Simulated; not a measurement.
Harmonic frequencies (cm⁻¹) at PBE0-D4/def2-TZVP from the program: 8, 74, 162, 223, 264, 493, 595, 624, 632, 679, 1513, 2409.

Each molecule was computed in one conformer, which needn't be the lowest.

**Question.** Which molecule is it?
A. `N#[C][Ge]([F])[F]`•
B. `C[Si](F)Br`•
C. `O=C=N[Si](Cl)Cl`•
D. `[NH2][Sn]([Cl])[Cl]`•

**Answer.** C.

Wall times of runs on species here: PBE0-D4/def2-TZVP vibrational analysis (4 runs), 44 s to 3 min each. They ran on 2 to 4 threads of various AMD EPYC, Arm Neoverse and Intel Xeon processors (where recorded). Some shared hosts; development build.
